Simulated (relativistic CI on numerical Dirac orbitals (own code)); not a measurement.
**Calculated levels, Ac⁺**

Method of calculation: Dirac-Coulomb-Breit CI, KLI orbitals optimised for each configuration, a model potential for QED, valence Slater integrals scaled by 0.85, configuration energies shifted to the measured levels that pair with them (semi-empirical) (own radial code, finite nucleus).

Configuration list (outside the closed core [Rn]): 7s², 7s6d, 6d², 7s7p, 6d7p, 7s5f, 7p², 7s7d, 5f6d, 5f², 6d7d, 7s8s, 5f7p, 6d6f, 7d², 7s8p, 5g6d, 7s9s, 6f², 7s6f, 7s8d, 5f7d, 7p7d, 7s9p, 7s7f, 7s9d, 5f6f, 6f7p, 7s5g, 5g². Levels of other configurations are missing.

```tsv
No.	Configuration	Term	J	E (cm⁻¹)	%	jj configuration (%)
41	5f6d‡	³F°	4	44220.6	60	5f7/2 6d5/2 (47)
42	5f6d‡	¹D°	2	45172.5	85	5f7/2 6d5/2 (43)
43	5f6d‡	³G°	3	47608.5	99	5f5/2 6d3/2 (70)
44	5f6d‡	³G°	4	48487.3	100	5f5/2 6d5/2 (50)
45	5f6d‡	³G°	5	49605.7	99	5f7/2 6d5/2 (78)
46	5f6d‡	³D°	1	50290.8	90	5f5/2 6d5/2 (53)
47	5f6d‡	³D°	2	50780.5	89	5f5/2 6d5/2 (45)
48	5f6d‡	³D°	3	51390.4	90	5f7/2 6d5/2 (39)
49	5f6d‡	³P°	0	51499.1	85	5f5/2 6d5/2 (85)
50	5f6d‡	³P°	1	51831.4	83	5f5/2 6d5/2 (34)
51	5f6d‡	³P°	2	52517.8	83	5f7/2 6d3/2 (52)
52	7s8s‡	³S	1	52667.9	95	7s 8s (95)
53	7p²‡	³P	0	53998.5	63	7p1/2^2 (54)
54	5f7p‡	³G	3	54190.6	59	5f5/2 7p1/2 (86)
55	5f7p‡	³F	2	55020.1	41	5f5/2 7p1/2 (58)
56	7s8s‡	¹S	0	55612.5	69	7s 8s (69)
57	5f6d‡	¹F°	3	55851.3	62	5f7/2 6d5/2 (36)
58	7p²‡	³P	1	56701.6	80	7p1/2 7p3/2 (80)
59	5f7p‡	³G	4	56711.9	59	5f7/2 7p1/2 (60)
60	5f7p‡	³F	2	56832.4	43	7p1/2 7p3/2 (24)
61	5f7p‡	³F	3	56983.5	43	5f7/2 7p1/2 (80)
62	5f7p‡	³F	3	57644.1	34	5f5/2 7p3/2 (67)
63	6d7d‡	³D	1	58220.6	46	7s 7d3/2 (45)
64	7s7d‡	³D	2	58636.8	70	7s 7d3/2 (55)
65	5f7p‡	³F	4	58652.4	55	5f5/2 7p3/2 (28)
66	7s7d‡	³D	3	59034.0	61	7s 7d5/2 (61)
67	5f6d‡	¹H°	5	59121.4	98	5f5/2 6d5/2 (39)
68	7p²‡	³P	2	59231.9	26	6d3/2 7d5/2 (44)
69	7s7d‡	³D	1	59385.9	45	7s 7d3/2 (45)
70	5f7p‡	³G	5	59408.4	55	5f7/2 7p3/2 (55)
71	5f7p‡	³D	2	59683.7	27	6d3/2 7d3/2 (29)
72	6d7d‡	¹F	3	59790.3	44	6d3/2 7d3/2 (44)
73	5f6d‡	¹P°	1	59898.5	43	5f7/2 6d5/2 (31)
74	6d7d‡	³D	3	60741.4	35	6d5/2 7d5/2 (36)
75	6d7d‡	¹P	1	60948.6	52	6d3/2 7d5/2 (24)
76	6d7d‡	³F	2	61022.9	50	6d3/2 7d3/2 (50)
77	5f7p‡	¹G	4	61117.8	45	5f7/2 7p3/2 (51)
78	6d7d‡	³G	3	61450.5	41	5f5/2 7p3/2 (29)
79	6d7d‡	³D	2	61679.3	24	5f5/2 7p3/2 (32)
80	7s8p‡	³P°	0	61728.9	98	7s 8p1/2 (98)
81	5f7p‡	³D	1	62126.1	52	5f5/2 7p3/2 (52)
82	6d7d‡	³F	3	62373.4	66	6d5/2 7d3/2 (79)
83	7s8p‡	³P°	1	62377.8	92	7s 8p1/2 (57)
84	6d7d‡	³G	4	62472.5	49	5f5/2 7p3/2 (40)
85	6d7d‡	³S	1	62796.0	54	6d5/2 7d5/2 (79)
86	6d7d‡	¹D	2	62891.2	58	6d5/2 7d5/2 (51)
87	6d7d‡	³P	0	62893.1	75	6d3/2 7d3/2 (83)
88	6d7d‡	³F	4	63053.3	77	6d5/2 7d5/2 (47)
89	5f7p‡	³D	3	63133.0	41	5f7/2 7p3/2 (50)
90	5f7p‡	³D	2	63243.9	32	5f7/2 7p3/2 (53)
91	7s8p‡	³P°	2	63567.0	99	7s 8p3/2 (99)
92	6d7d‡	³P	1	64086.0	81	6d5/2 7d3/2 (68)
93	6d7d‡	³G	5	64430.8	56	6d5/2 7d5/2 (56)
94	6d7d‡	¹S	0	65116.3	62	6d5/2 7d5/2 (75)
95	6d7d‡	³P	2	65248.3	56	6d5/2 7d5/2 (28)
96	6d7d‡	¹G	4	65337.2	56	6d5/2 7d5/2 (32)
97	7s6f‡	³F°	2	67288.0	79	7s 6f5/2 (79)
98	7s6f‡	³F°	3	67449.3	70	7s 6f5/2 (55)
99	7s6f‡	³F°	4	67646.6	65	7s 6f7/2 (65)
100	6d6f‡	¹F°	3	67654.7	32	6d3/2 6f5/2 (48)
101	6d6f‡	³F°	2	68128.1	47	6d3/2 6f5/2 (79)
102	6d6f‡	³H°	4	68184.4	42	6d3/2 6f5/2 (66)
103	6d6f‡	³G°	3	68211.7	41	6d3/2 6f7/2 (48)
104	6d6f‡	³H°	4	68293.2	39	6d3/2 6f7/2 (56)
105	7s8p‡	¹P°	1	68349.4	30	6d3/2 6f5/2 (44)
106	6d6f‡	³H°	5	68565.0	47	6d3/2 6f7/2 (96)
107	6d6f‡	³P°	2	68638.3	47	6d3/2 6f7/2 (94)
108	6d6f‡	³D°	1	68732.6	35	6d3/2 6f5/2 (50)
109	7s6f‡	¹F°	3	68743.5	38	7s 6f7/2 (35)
110	7p²‡	¹D	2	69038.6	35	7p3/2^2 (30)
```

Energies count from the lowest computed level; ° marks odd parity. Filled j subshells are mostly left out of the jj labels. The list stops below the first level whose count of f electrons has no measured partner. ‡ marks configurations that were not tied to measured data.

The mean weight of the leading LS term, summed over parents, in these 70 levels is 60 %, and that of the leading jj configuration (from the same eigenvectors) 56 %.

Configurations whose levels could be paired with our table of measured levels were shifted onto them, all but the ground configuration, by the median error of their levels; single terms can still be off by 1,000 to 2,000 cm⁻¹ or more, and rates follow the energies as ν³ (E1, M1) or ν⁵ (E2). The others borrow a shift and can be off by several thousand cm⁻¹ or more. The fine structure of a lone outer electron comes out too small, for d and f at times inverted, and misplaced configurations move strength between like terms. 21 of the 24 excited levels that our extract of the measured tables holds in this range could be paired (the sources list more); they are missed by 724 cm⁻¹ on average and 2999 at most, after the shifts were fitted to these levels, and levels without a partner can miss by more.

LS names give the leading component of a level, which can be under half, so a name can repeat, a term be missing and a line seem to break the LS rules.

Timing: the run behind this took 6.6 s (wall time) on one thread (processor not recorded).
